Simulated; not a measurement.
U LVI, 37 electrons, occupied as [Kr] 4d1 (the NIST ground configuration).

All-electron calculation, Dirac Kohn-Sham, relativistic LDA (MacDonald-Vosko exchange, VWN5 correlation), spin-unpolarised, spherical densities, finite nucleus; open shells fill j = l - 1/2 first; Fermi nuclear charge, rms radius 5.8571 fm. Program: a radial shooting solver on a logarithmic mesh with Libxc functionals.

Energy parts (hartree):
| part | energy |
|---|---|
| total | -25654.8239 |
| kinetic | 31708.9745 |
| electron-nucleus | -61843.2298 |
| Hartree | 4753.1379 |
| exchange-correlation | -273.7066 |

Orbitals (lengths in bohr, moments of r in powers of bohr):
orbital  occ.  eigenvalue (hartree)       <r^4>  <1/r>      <r^2>  small-component weight
1s1/2       2             -4328.152   2.001e-07  121.7  0.0002648                1.26e-01
2s1/2       2             -899.6144  0.00002698  30.81   0.003889                2.98e-02
2p1/2       2             -872.7728  0.00001540  30.77   0.002677                3.00e-02
2p3/2       4             -734.1683  0.00002881  22.74   0.003832                2.54e-02
3s1/2       2             -306.0624   0.0009040  11.40    0.02450                1.05e-02
3p1/2       2             -294.0481   0.0007594  11.31    0.02192                1.05e-02
3p3/2       4             -261.0148    0.001173  9.182    0.02755                9.19e-03
3d3/2       4             -242.2701   0.0007244  9.070    0.02050                9.04e-03
3d5/2       6             -235.4400   0.0008200  8.639    0.02197                8.71e-03
4s1/2       2             -144.6796     0.01300  5.435    0.09665                4.69e-03
4p1/2       2             -139.3215     0.01250  5.359    0.09393                4.61e-03
4p3/2       4             -128.2403     0.01724  4.620     0.1108                4.19e-03
4d3/2       1             -120.0617     0.01522  4.505     0.1022                4.03e-03
4d5/2       0             -117.7609     0.01654  4.354     0.1067                3.92e-03

The highest occupied level is 4d3/2 at -3267.0 eV. The electron density at the nucleus is 6.031e+06 e/bohr^3. The density falls to 0.001 e/bohr^3 at r = 0.81 bohr. Summed over all electrons, <r^2> = 1.372 bohr^2, which gives a Langevin (diamagnetic) susceptibility term of -1.09 x 10^-6 cm^3/mol. For comparison, the ionisation energy in NIST's Atomic Spectra Database is 3301 eV (theoretical). In exact Kohn-Sham theory the highest level is minus the ionisation energy; the functional's error, spin-orbit coupling or QED terms that a run lacks, the filling of open shells and the uncertainty of a tabulated value can all part the two.

Beside tabulated values, note that spin-unpolarised runs miss the spin-polarisation part of the exchange energy of open shells.

The run behind this needed 0.11 s of wall time on one thread (processor not recorded).
